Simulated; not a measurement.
Harmonic frequencies (cm⁻¹) at PBE0-D4/def2-TZVP from the program: 52, 66, 89, 104, 142, 325, 350, 434, 472, 504, 609, 662, 699, 807, 840, 864, 931, 941, 1893, 1907, 1968, 2206, 2216, 2221.

Each molecule was computed in one conformer, which needn't be the lowest.

**Question.** Which molecule is it?
A. `N[SiH](F)P`
B. `[SiH3][GaH][O][SbH2]`
C. `[SiH3]CC1=CB1`
D. `C[SiH]1CO1`

**Answer.** B.

Wall times of runs on species here: PBE0-D4/def2-TZVP vibrational analysis (4 runs), 2.3 to 3.6 min each. They ran on 2 to 4 threads of various Arm Neoverse processors. Shared hosts; development build.
